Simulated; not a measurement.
Consider the ligand exchange at the Sn–C bond: `F[CH2][SnH2][F]` + `OC(F)(F)F` → `[F][SnH2][O]C(F)(F)F` + `CF`.

Isolated molecules relaxed with PBE0-D4/def2-TZVP; ΔE leaves out vibrations. CBS: MP2 limit from def2 TZ/QZ plus the TZ coupled-cluster correction, frozen cores. This one scheme is used for every species. DFT in def2-TZVPP. Elements past krypton have def2 core potentials. For Sn outer-core shells are correlated without core-valence functions, which leaves a few kJ/mol of doubt a bond. One conformer a species, not always the lowest.

**Question.** Is it downhill or uphill in electronic energy at CCSD(T)/CBS, and by how much? (Best estimate.)

**Answer.** Computed: Downhill: ΔE = -0.80 eV.

**Question.** What do these levels give: B2PLYP, PBE, MP2/def2-TZVPP, CCSD/def2-TZVPP, HF/def2-QZVPP, MP2/def2-QZVPP? (Best estimate.)

**Answer.** The program gave: B2PLYP -0.79, PBE -0.67, MP2/def2-TZVPP -0.79, CCSD/def2-TZVPP -0.77, HF/def2-QZVPP -0.91, MP2/def2-QZVPP -0.82 eV.

Largest T1 diagnostic among the species: 0.013.

In def2-TZVPP, CCSD(T) changes the Hartree–Fock value by +0.11 eV (the triples alone add +0.00 eV) and MP2 changes it by +0.09 eV. The D4 term adds −0.03 eV with B3LYP and −0.02 eV with PBE0; it sums over pairs of atoms, weighted by their polarisabilities, and B3LYP, whose exchange is more repulsive, gets the larger term.

B3LYP here is the variant with VWN-RPA as its local correlation; programs differ in this.

Wall times of runs on species here (5 to 9 atoms): PBE0-D4/def2-TZVPP single point (4 runs), 0.55 to 6.5 s each; PBE0-D4/def2-TZVP vibrational analysis (3 runs), 7.5 to 60 s each. They ran on 2 threads of AMD EPYC 7R13 or AMD EPYC 9B45 (where recorded). Some hosts were shared with other jobs. The program was a development build.
